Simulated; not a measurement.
In II, configuration [Kr] 4d10 5s2.

All-electron calculation, scalar-relativistic Kohn-Sham, LDA (Slater exchange, Perdew-Wang correlation), spin-polarised, spherical densities, finite nucleus; Fermi nuclear charge, rms radius 4.6156 fm. Program: a radial shooting solver on a logarithmic mesh with Libxc functionals.

Energy parts (hartree):
part                        energy
total                  -5876.10043
kinetic                 6122.76803
electron-nucleus      -14199.72974
Hartree                 2354.93607
exchange-correlation    -154.07478

Orbitals (lengths in bohr, moments of r in powers of bohr; <r^-3> diverges for s and p1/2; r(max) is where P^2 peaks):
orbital  occ.  eigenvalue (hartree)     <r^-3>      <r^4>   r(max)    <1/r>
1s          2             -1018.953          -  3.730e-06  0.01924    51.80
2s          2             -152.8382          -  0.0006534   0.1087    11.80
2p          6             -137.3013       4369  0.0004687  0.08694    11.37
3s          2             -29.20766          -    0.02972   0.3159    4.174
3p          6             -24.11835      799.6    0.03151   0.3091    3.978
3d         10             -16.19041      109.9    0.02909   0.2579    3.752
4s          2              -4.66796          -     0.9947   0.7689    1.638
4p          6              -3.14636      141.6      1.487   0.8150    1.480
4d         10              -0.96494      12.45      5.398   0.9310    1.140
4f          0              -0.03298  0.0007521     132300    14.15  0.07289
5s          2              -0.56233          -      74.33    2.104   0.5205
5p          0              -0.31942      9.528      204.5    2.616   0.4037
5d          0              -0.09311     0.3257       3117    4.820   0.2092
6s          0              -0.13183          -       3229    5.751   0.2006

The highest occupied level is 5s at -15.302 eV. The density falls to 0.001 e/bohr^3 at r = 3.98 bohr.

The calculation behind this took 4 s of wall time on one thread (processor not recorded).
